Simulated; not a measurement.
C2H6AlFO can be A, `[CH3][Al]([OH])[CH2]F`, or B, `C[CH2][Al]([OH])[F]`.

Isolated molecules relaxed with PBE0-D4/def2-TZVP; ΔE leaves out vibrations. CBS: MP2 limit from def2 TZ/QZ plus the TZ coupled-cluster correction, frozen cores. Functionals use def2-TZVPP. One conformer a species, not always the lowest.

(1) Which is lower in electronic energy at CCSD(T)/CBS, and by how much? (An estimate is asked.)

(2) Give E(B) − E(A) in kcal/mol with CCSD/def2-TZVPP, MP2/def2-TZVPP, HF/def2-TZVPP, ωB97M-V, PBE0-D4, r2SCAN-D4, B2PLYP. (Best estimate.)

Largest T1 diagnostic: 0.012.

## Answers

(1) Computed: B, by 60.9 kcal/mol.

(2) The program gave: CCSD/def2-TZVPP -60.8, MP2/def2-TZVPP -63.4, HF/def2-TZVPP -60.2, ωB97M-V -58.3, PBE0-D4 -57.9, r2SCAN-D4 -58.8, B2PLYP -59.9. None reverses the order clearly.

From PBE to PBE0 (25 % exact exchange), in def2-TZVPP and without D4, E(B) − E(A) moves by −1.8 kcal/mol.

Wall-clock times of runs on species here (11 atoms): PBE0-D4/def2-TZVPP single point (2 runs), 2 to 2.7 s each; PBE0-D4/def2-TZVP vibrational analysis, 1.8 min. They ran on 4 threads of Arm Neoverse V2 or Intel Xeon Platinum 8259CL. The hosts were shared, and the program was a development build.
